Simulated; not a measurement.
Computed with an electronic-structure code on PBE0-D4/def2-TZVP structures; ΔE is electronic, products minus reactants. CCSD(T)/CBS adds triple-zeta CCSD(T) − MP2 to the extrapolated MP2 energy (def2 sets, frozen cores). Functionals use def2-TZVPP. For Br, Se outer-core shells are correlated without core-valence functions, which leaves a few kJ/mol of doubt a bond. Scalar relativity is left out up to krypton. One conformer a species, not always the lowest. Close contacts that the SMILES don't draw, and that count in the energies: Br···B 2.40 Å in `B[SiH](Br)N=C`.

Consider the cleavage of the B–Si bond: `B[SiH](Br)N=C` + H₂Se → `B[SeH]` + `C=N[SiH2]Br`.

CCSD(T)/CBS gives -25.0 kcal/mol.

(1) Another level gave -21.2 kcal/mol. Which?
A. PBE0-D4/def2-TZVPP
B. PBE-QIDH/def2-TZVPP
C. LC-ωPBE/def2-TZVPP
D. BHLYP-D4/def2-TZVPP

Largest T1 diagnostic among the species: 0.013.

Results:

(1) A. PBE0-D4 -21.2, LC-ωPBE -23.4, BHLYP-D4 -25.8, PBE-QIDH -24.4 kcal/mol.

From r2SCAN to r2SCAN0 (25 % exact exchange), in def2-TZVPP and without D4, ΔE moves by −1.4 kcal/mol. In def2-TZVPP, CCSD(T) changes the Hartree–Fock value by +7.5 kcal/mol (the triples alone add +1.1 kcal/mol) and MP2 changes it by +6.5 kcal/mol. Leaving LDA and LC-ωPBE aside and taking each functional with its dispersion term where it has one, the values, not all of them listed here, spread over 7.0 kcal/mol, from BHLYP-D4 to PBE-D4. LDA lies +3.2 kcal/mol from PBE without D4.

CCSD(T)/CBS has its own doubt, a few kJ/mol and more with outer-core shells, so smaller differences from it don't rank the levels.

Wall times of runs on species here (3 to 10 atoms): PBE-D4/def2-TZVPP single point (4 runs), 0.8 to 2.5 s each; BHLYP-D4/def2-TZVPP single point (4 runs), 0.55 to 3.1 s each; PBE0-D4/def2-TZVP relaxation (4 runs), 3.7 to 61 s each; PBE0-D4/def2-TZVP vibrational analysis (4 runs), 4.5 s to 2.3 min each. They ran on 2 to 4 threads of AMD EPYC 7R13 or Arm Neoverse V2 (where recorded). Some hosts were shared, and the program was a development build.
